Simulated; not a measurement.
`BCCBO` + NH₃ → `BCCN` + `BO`  (substitution at a C–B bond)

Calculated with an electronic-structure code (gas phase, PBE0-D4/def2-TZVP geometries, no zero-point term in ΔE). CCSD(T)/CBS adds triple-zeta CCSD(T) − MP2 to the extrapolated MP2 energy (def2 sets, frozen cores). This one scheme is used for every species. DFT in def2-TZVPP. Each species was taken in one conformer, which may not be the lowest.

`BCCBO`:

```xyz
13

B    -0.132    1.151    1.936
C     0.469    0.317    0.778
C    -0.446   -0.131   -0.367
B     0.316   -0.667   -1.630
O    -0.055   -1.769   -2.324
H    -1.188    1.708    1.817
H     0.485    1.305    2.952
H     1.079   -0.512    1.157
H     1.235    1.018    0.386
H    -1.182   -0.855    0.005
H    -1.038    0.734   -0.700
H     1.284   -0.095   -2.059
H    -0.828   -2.205   -1.953
```

NH₃:

Z-matrix (Å, degrees):
```
N
H 1 1.013
H 1 1.013 2 107.1
H 1 1.013 2 107.1 3 -114.5
```

`BCCN`:

Cartesian coordinates in Å:
```
B -1.038 1.566 -0.426
C 0.148 0.592 -0.208
C -0.145 -0.777 0.397
N 0.962 -1.716 0.460
H -0.834 2.718 -0.687
H -2.174 1.183 -0.394
H 0.985 1.085 0.305
H 0.527 0.463 -1.243
H -0.959 -1.250 -0.162
H -0.526 -0.647 1.416
H 1.721 -1.330 1.009
H 1.334 -1.887 -0.467
```

`BO`:

Z-matrix (Å, degrees):
```
B
O 1 1.348
H 1 1.196 2 116.8
H 1 1.202 2 120.7 3 -180.0
H 2 0.961 1 113.5 3 180.0
```

```
             level  ΔE (kJ/mol)  difference from CCSD(T)/CBS
         r2SCAN-D4         75.3                          1.3
           PBE0-D4         73.5                         -0.5
            r2SCAN         74.9                          0.9
              PBE0         72.5                         -1.5
SCS-MP2/def2-TZVPP         68.6                         -5.4
   CCSD/def2-TZVPP         70.5                         -3.5
CCSD(T)/def2-TZVPP         71.3                         -2.7
    MP2/def2-QZVPP         75.5                          1.5
      HF/CBS(def2)         61.4                        -12.6
    CCSD/CBS(def2)         73.2                         -0.8
       CCSD(T)/CBS         74.0                            0
```

Largest T1 diagnostic among the species: 0.014.

In def2-TZVPP, CCSD(T) changes the Hartree–Fock value by +10.0 kJ/mol (the triples alone add +0.8 kJ/mol) and MP2 changes it by +12.7 kJ/mol.

CCSD(T)/CBS has its own doubt, a few kJ/mol and more with outer-core shells, so smaller differences from it don't rank the levels.

Wall-clock times of runs on species here (4 to 13 atoms): PBE0-D4/def2-TZVPP single point (4 runs), 0.46 to 3 s each on 2 to 4 threads; r2SCAN-D4/def2-TZVPP single point (4 runs), 1.4 to 5.5 s each on 2 to 4 threads; PBE0-D4/def2-TZVP vibrational analysis (3 runs), 7.5 s to 2.6 min each on 2 threads; CCSD(T)/def2-QZVPP single point (2 runs), 10 to 37 s each on 2 threads; MP2/def2-QZVPP single point (2 runs), 26 to 28 s each on 2 to 4 threads; CCSD(T)/def2-TZVPP single point (4 runs), 1.6 s to 7.2 min each on 2 to 4 threads. They ran on AMD EPYC 7R13 or Arm Neoverse V2 (where recorded). Some hosts were shared, and the program was a development build.
